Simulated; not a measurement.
An input meant for GeC4²⁺ (charge 2, singlet).

```yaml
crystal:
  periodic: [true, true, true]
  atoms:
    - {symbol: Ge, position_ang: [-1.976268, -2.163891, -0.728407]}
    - {symbol: C, position_ang: [0.938884, 1.027907, 0.345546]}
    - {symbol: C, position_ang: [0.055392, 0.061150, 0.021735]}
    - {symbol: C, position_ang: [1.743022, 1.907266, 0.639259]}
    - {symbol: C, position_ang: [-0.761029, -0.832442, -0.278133]}
basis:
  gaussian: {orbitals: "6-31G*"}
total_charge: 2
hamiltonian: {xc: {name: revPBE0}, dispersion: d3bjatm}
scf: {omitted_lower_state_checks: [starts]}
```

```sh
$ dft run in.yaml --threads 4 --pin off --events-out ev --progress --plain --max-ram 4787MiB
```

Shortened log:

```
Error: YAML parse error: error: line 2 column 3: crystal: missing field `lattice` (a structure is typed as `lattice` and `atoms`, a molecule's as `atoms` in Å alone, or read from a run's directory, `checkpoint`)
 --> <input>:2:3
1 | crystal:
2 |   periodic: [true, true, true]
3 |   atoms:
4 |     - {symbol: Ge, position_ang: [-1.976268, -2.163891, -0.728407]}
```

What is wrong with this run?

The species is marked periodic without a cell. The program refused the input.

The run behind this (5 atoms in its input) lasted 0.05 s of wall time on 4 threads of Intel Xeon 6975P-C. The host was shared, and the program was a development build.
